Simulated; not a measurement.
## One molecule, several partners

CH₄S (SMILES CS) beside different partners, each pair relaxed from a docking trial to one local arrangement, named by its closest contact against the van der Waals radii; a more strongly bound one may exist. Pairs that react, share a proton or have a doubtful reference are left out. Counterpoise interaction energies from the frozen fragments; negative means bound. Gas-phase electronic energies, without zero-point energy, by CCSD(T) at an estimated basis limit (MP2 extrapolated from triple and quadruple zeta, plus CCSD(T) − MP2 in triple zeta); the program, def2-TZVPPD and QZVPPD, frozen cores, on PBE0-D4/def2-TZVP (TZVPD for anions) structures. Extrapolation: Hartree–Fock as exp(−7.88 √X), correlation as X^−2.97.

```csv
partner,"closest contact, atom of CH₄S first (Å)",Hartree–Fock limit (kJ/mol),interaction energy (kJ/mol)
NH₄⁺,S···H 2.07,-59.8,?
H₂,S···H 3.01,1.7,-2.8
C₆H₆ (SMILES c1ccccc1),H···C 2.73,5.7,-14.3
Br⁻,H···Br 2.32,-27.0,-54.4
C₂H₂ (SMILES C#C),S···H 2.71,-1.3,-10.4
H₂O,S···H 2.41,-6.1,-17.6
```

Task: What is the interaction energy with NH₄⁺? (Judge from chemistry; the value comes from the calculation.)

Result: By the calculation: -77.0 kJ/mol. It counts from the two fragments frozen as in the pair.

T1 diagnostic: at most 0.013. The restricted Hartree–Fock reference is unstable towards an unrestricted one at one or more of these structures. The filled d shells of Br are correlated in sets not built for that, so values that involve them are less sure.

For scale, one of the runs: CCSD(T)/def2-TZVPPD, 480 basis functions (an equivalent command: `dft run in.yaml --threads 4 --backend cuda`). Time: 84 s of wall clock on 4 CPU threads and a share of one NVIDIA H100; the host was shared. Peak host memory: 1 GiB.
